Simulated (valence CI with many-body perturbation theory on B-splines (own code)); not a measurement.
Sensitivity of CI+MBPT for Rf⁷²⁺

Computed by relativistic CI+MBPT: four valence electrons over a frozen Dirac-Fock core [Ar] 3d10, radial functions for each j: 6 s, 6 p, 5 d, 3 f, 1 g, with the one-electron correlation potential Σ1, the two-electron term Σ2, the three-electron term Σ3, Breit, model QED; selected CI, second order for the rest, scaled by the run's own slope (own B-spline code, finite nucleus).

The last digits are not significant, and no measured levels were compared; by estimate large intervals hold to a few tenths of a per cent, small ones and those within an open d or f shell to about a per cent.

The reference run has the lowest level (4s^2 4p1/2^2) J=0 and an ionisation energy of 6101.37 eV. Its largest variational space holds 9995 state functions.

Levels are named by their leading jj configuration (3d3/2^4 stands for four electrons in 3d with j = 3/2), which in mixed levels can hold well under half, so a name can repeat and another be missing.

Changed runs:
A. shift of the energy in Σ1 (hartree) 0 → 64.178
B. screening of Σ1 on → off
C. screening of Σ1 on → off; highest l with Σ1, explicit Σ2 and valence Breit (higher l get mean screening factors) 3 → 1
D. Davidson iteration limit 60 → 3 (bad on purpose)

Excitation energies of the reference run in cm⁻¹, and shifts in cm⁻¹:

```
                 Level  Reference      A      B       C  D
(4s^2 4p1/2 4p3/2) J=1    4928790  +2973   +248    +308  0
(4s^2 4p1/2 4p3/2) J=2    4981460  +2973   +248    +350  0
(4s 4p1/2^2 4p3/2) J=2    6426330  +2320   +185    +3.1  0
(4s 4p1/2^2 4p3/2) J=1    6608560  +2379   +184   -2420  0
(4s^2 4p1/2 4d3/2) J=2    7052810  +3557   +143  -53219  0
(4s^2 4p1/2 4d3/2) J=1    7310560  +3500   +147  -54473  0
(4s^2 4p1/2 4d5/2) J=2    8137060  +4358   +234  -57694  0
(4s^2 4p1/2 4d5/2) J=3    8154110  +4374   +234  -55527  0
(4s 4p1/2^2 4d3/2) J=1    8566980  +2892    +80  -55256  0
(4s 4p1/2^2 4d3/2) J=2    8622010  +2899    +81  -54235  0
(4s 4p1/2^2 4d5/2) J=3    9616600  +3725   +174  -55564  0
(4s 4p1/2^2 4d5/2) J=2    9722870  +3709   +172  -58043  0
Ionisation energy (eV)    6101.37  +0.83  +0.09   +0.06  0
```

Run D: The Davidson iterations stopped at their limit.

Cost: 5 timed runs behind this (1 unconverged or failed) lasted 15 to 25 s of wall time each (median 24 s), on one thread of Arm Neoverse V2. The hosts were shared with other jobs.
